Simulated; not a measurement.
All-electron atom: the magnesium ion Mg+ in [Ne] 3s1. Calculated with a radial shooting solver on a logarithmic mesh with Libxc functionals: non-relativistic Kohn-Sham, LDA (Slater exchange, Perdew-Wang correlation), spin-polarised, spherical densities, point nucleus; open shells are filled with parallel spins first.

Normalised radial functions P(r) = r R(r), r in bohr:

```
   r/bohr * 2p up, o 3s up (the largest magnitude, 1.15, reaches the edge; | marks zero, & curves that meet)
  0.01419                             * o
  0.01819                             * o
   0.0233                             |*o
  0.02963                             |* o
  0.03796                             |* o
  0.04865                             | *o
  0.06185                             |  &
  0.07925                             |  o *
   0.1016                             |  o   *
   0.1291                             | o       *
   0.1654                             |o            *
    0.212                           o |                 *
   0.2695                         o   |                     *
   0.3454                       o     |                        *
   0.4426                      o      |                          *
   0.5626                       o     |                          *
    0.721                         o   |                       *
   0.9239                             o                  *
    1.175                             |     o      *
    1.505                             |       *  o
    1.929                             |   *         o
    2.452                             | *            o
    3.142                             *            o
    4.026                             *        o
    5.119                             *    o
    6.559                             * o
    8.405                             &
```

2p up: eigenvalue -55.833 eV, 0 radial nodes, <r> = 0.690 bohr, 90 % of the charge inside 1.18 bohr. 3s up: eigenvalue -11.981 eV, 2 radial nodes at r = 0.177, 0.902 bohr, <r> = 2.75 bohr, 90 % of the charge inside 4.15 bohr.

Timing: the calculation behind this took 0.26 s of wall time on one thread (processor not recorded).
